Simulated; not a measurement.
CuF, charge -1, doublet, at a GFN2-xTB geometry (such geometries of metal compounds can be far from the true shape) (the multiplicity is a formal guess) (a gas-phase anion, which may not be bound at this level).

Here is a job for the program.
Input:
```yaml
crystal:
  periodic: [false, false, false]
  atoms:
    - {symbol: Cu, position_ang: [-0.00000000, -0.00000000, -0.36514890]}
    - {symbol: F, position_ang: [0.00000000, 0.00000000, 1.17659091]}
basis:
  gaussian:
    orbitals: def2-TZVP
hamiltonian:
  xc: pbe0
total_charge: -1
magnetization: {spin_polarized: true, initial_magnetization: 1}
```

### Question
What does this run give for the number of basis functions, total energy, <S^2>?

### Answer

```yaml
number_of_basis_functions: 76
total_energy: -1740.055163 Ha
"<S^2>": 0.757
```

A gas-phase anion may not be bound at this level; its values then depend on the basis.
